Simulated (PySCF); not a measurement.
**How the electrostatic solvation energy scales with the dielectric constant**

System: tert-butyl cation, C₄H₉, charge +1, singlet, at a GFN2-xTB geometry. Level: PBE/6-31G* (PySCF). Sums are taken with unrounded values, so a last digit can differ.

IEF-PCM at a fixed geometry gives E(solvent) - E(gas) = -58.91 kcal/mol in water (ε = 78.3553). Other solvents: dimethylsulfoxide (ε = 46.826), methanol (ε = 32.613), chloroform (ε = 4.7113), toluene (ε = 2.3741).

Estimate the other solvents by scaling with f(ε) = 1 - 1/ε (Born, for a charge).

f = 0.9872 for water; each estimate is -58.91 × f(ε)/0.9872.
| solvent | f(ε) | estimate (kcal/mol) | IEF-PCM run (kcal/mol) |
|---|---|---|---|
| dimethylsulfoxide | 0.9786 | -58.40 | -58.40 |
| methanol | 0.9693 | -57.84 | -57.84 |
| chloroform | 0.7877 | -47.01 | -46.94 |
| toluene | 0.5788 | -34.54 | -34.44 |
A sphere with this energy has the Born radius q²f/(2|ΔE|) = 2.78 Å. Cavity and dispersion terms are in neither column.
